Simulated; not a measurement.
Task: These are the eigenvalues of the occupied orbitals of an atom or ion with whole-number occupations (eV). Calculated with a radial shooting solver on a logarithmic mesh with Libxc functionals: Dirac Kohn-Sham, BLYP, spin-unpolarised, spherical densities, point nucleus.

orbital  eigenvalue
1s1/2     -188175.6
2s1/2     -38066.51
2p1/2     -36847.32
2p3/2     -26488.86
3s1/2     -10155.71
3p1/2     -9618.303
3p3/2     -7117.881
3d3/2     -6365.223
3d5/2     -5935.947
4s1/2     -2877.099
4p1/2     -2625.947
4p3/2     -1916.547
4d3/2     -1551.810
4d5/2     -1436.941
4f5/2     -957.9064
4f7/2     -924.2584
5s1/2     -733.3846
5p1/2     -624.1799
5p3/2     -422.7855
5d3/2     -271.1698
5d5/2     -242.7250
6s1/2     -126.2125
6p1/2      -88.2377
5f5/2      -65.1732
5f7/2      -59.3554
6p3/2      -47.9768
7s1/2       -8.4822
6d3/2       -8.0162
6d5/2       -5.3013

Which element is it, and in what charge state? The configuration may be excited. Open shells, if any, fill j = l - 1/2 first.

Result: Z = 111, roentgenium, charge 0: Rg in [Rn] 5f14 6d10 7s1. The list shows which subshells hold electrons but not how many an open one holds; the 1s level, -6915.3 hartree, gives Z - s = 117.6 by -(Z - s)^2/2, which with screening and relativity narrows Z to a few neighbours, and the depths of the outer levels then fix element, charge and occupations together.

Time and hardware: the run behind this took 0.28 s of wall time on one thread (processor not recorded).
